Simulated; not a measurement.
Values are calculated unless marked as measured or tabulated.
Mean orbital radii <r> (bohr) of the curium ion Cm2+, [Rn] 5f8, of relativity; Dirac values are averaged over j with weights 2j + 1. Spin-unpolarised spherical Kohn-Sham, LDA (Slater exchange, Perdew-Wang correlation), point nucleus unless stated (finite: rms radius 5.8153 fm), a radial shooting solver on a logarithmic mesh with Libxc functionals. A level marked "c x" has the speed of light scaled by that factor and shares open shells by 2j + 1; other Dirac levels either fill j = l - 1/2 first or share by 2j + 1.

shell  non-rel.
3p       0.1547
3d       0.1338
4s       0.3461
4p       0.3447
4d       0.3391
4f       0.3226
5s       0.7056
5p       0.7330
5d       0.8076
6s        1.601
6p        1.806
5f        1.155

Give the values at the level "Dirac, c x 2".

Answer. 
shell  Dirac, c x 2  change of magnitude (%)
3p           0.1517                    -1.91
3d           0.1331                    -0.52
4s           0.3354                    -3.09
4p           0.3392                    -1.59
4d           0.3381                    -0.32
4f           0.3237                    +0.35
5s           0.6847                    -2.97
5p           0.7224                    -1.44
5d           0.8072                    -0.06
6s            1.547                    -3.41
6p            1.780                    -1.46
5f            1.179                    +2.12

Timing: of two timed runs behind this, the shorter took 0.13 s of wall time and the longer 0.19 s, on one thread (processor not recorded).
